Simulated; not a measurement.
Correlation energies from several functionals, in hartree. Species: Hs2+ [Rn] 5f14 6d5 7s1; Si4+ [Ne]; Eu2+ [Xe] 4f7. All-electron calculation, non-relativistic Kohn-Sham, PBE, spin-polarised, spherical densities, point nucleus. Program: a radial shooting solver on a logarithmic mesh with Libxc functionals. Every spin shell is full or empty, so the densities are truly spherical. Functionals are evaluated on that one density, not self-consistently.

functional     Hs2+      Si4+     Eu2+
PW92        -11.560  -0.87683  -6.1122
VWN5        -11.605  -0.88135  -6.1385
PZ          -11.570  -0.87417  -6.1051
Chachiyo    -11.443  -0.86204  -6.0302
PBE         -6.9925  -0.38983  -3.4902
PBEsol      -7.7721  -0.45982  -3.9293
LYP         -5.8891  -0.42900  -3.2035
PW91        -7.4766  -0.43356  -3.7618
AM05        -10.971  -0.79173  -5.7268
TPSS        -6.9820  -0.39323  -3.4913
SCAN        -7.0475  -0.37849  -3.5192
r2SCAN      -7.0469  -0.38205  -3.5356
B95         -8.7544  -0.46968  -4.3116
Tao-Mo      -6.8685  -0.35367  -3.3953

Timing: 3 timed runs behind this needed 0.08 to 0.31 s of wall time each, on one thread (processor not recorded).
